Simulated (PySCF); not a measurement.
**Property card for `CC(C)[Si@@H]1N[SiH2]N[Si@H](C)N1`**

Compound: C4H17N3Si3.
Structure used (PBE0-D3(BJ)/def2-SVP), in Å, numbered top down from 1:
```
atom  x, y, z in Å
C1     2.382    1.960   -0.301
C2     2.011    0.544   -0.738
C3     3.244   -0.342   -0.905
Si4    0.794   -0.271    0.452
N5     0.361   -1.900    0.017
Si6   -1.232   -2.244   -0.608
N7    -2.468   -1.517    0.385
Si8   -2.310    0.129    0.928
C9    -3.542    1.323    0.180
N10   -0.718    0.602    0.385
H11    1.509    2.632   -0.258
H12    3.107    2.418   -0.995
H13    2.846    1.962    0.700
H14    1.483    0.594   -1.709
H15    3.802   -0.435    0.043
H16    3.942    0.074   -1.651
H17    2.969   -1.357   -1.232
H18    1.440   -0.303    1.809
H19    0.873   -2.667    0.439
H20   -1.436   -3.724   -0.598
H21   -1.332   -1.736   -2.008
H22   -3.118   -2.135    0.860
H23   -2.479    0.156    2.419
H24   -3.385    2.347    0.556
H25   -3.451    1.333   -0.917
H26   -4.573    1.030    0.433
H27   -0.658    1.546    0.013
```

Some functional groups and rings: Si–H bond and C–Si bond.

From PBE0-D3(BJ)/def2-SVP geometry optimisation, gas phase (PySCF):

| Quantity | Value |
| --- | --- |
| Point group | C1 |
| Rotational constants A, B, C | 1.284, 0.565, 0.430 GHz |

From CAM-B3LYP/pcSseg-1 ground state and GIAO shieldings, non-relativistic (PySCF):

| Quantity | Value |
| --- | --- |
| Dipole moment | 0.34 D |
| HOMO energy | -8.25 eV |
| LUMO energy | 1.81 eV |
| HOMO–LUMO gap | 10.06 eV |
| 13C chemical shifts (computed TMS as zero) by class | 18.2 (C2), 16.8 (C1), 16.4 (C3), 4.0 (C9) ppm |
| 1H chemical shifts (computed TMS as zero) by class | 5.20 (H23), 5.08 (H21), 4.73 (H18), 4.57 (H20), 1.01 (H15/H16/H17), 0.95 (H19), 0.92 (H11/H12/H13), 0.69 (H22), 0.53 (H14), 0.20 (H24/H25/H26), 0.19 (H27) ppm |
| Isotropic shieldings of nuclei other than C and H, by class | 219 (N7), 220 (N5), 227 (N10), 354 (Si4), 361 (Si8), 385 (Si6) ppm |

Monoisotopic mass (most abundant isotopes): 191.0730 u.

With B = h/(8π²I), that is 505.379 GHz u Å² over I, the principal moments of inertia are 393.6, 894.5 and 1175.8 u Å² (most abundant isotopes). The rotational constants make it an asymmetric top with κ = (2B − A − C)/(A − C) = -0.68, nearer the prolate limit (−1). The dipole equals about 1.1 × 10⁻³⁰ C·m (1 D = 3.33564 × 10⁻³⁰ C·m). A dipole of 0.34 D is allowed in C1, and pure rotational transitions are dipole-allowed.

 NMR classes are plain means over equivalent atoms (diastereotopic ones count apart unless rotation or inversion swaps them), as if these changed places fast; in this geometry the members of some classes differ.

One conformer stands for the species.

Wall-clock times with 27 atoms in the input: CAM-B3LYP/pcSseg-1 NMR shielding, 5.5 min; PBE0-D3(BJ)/def2-SVP geometry optimisation, 58 min. They ran on one thread of Intel Xeon at 2.5 GHz. Each time covers all that its run computed. The hosts were shared with other jobs.
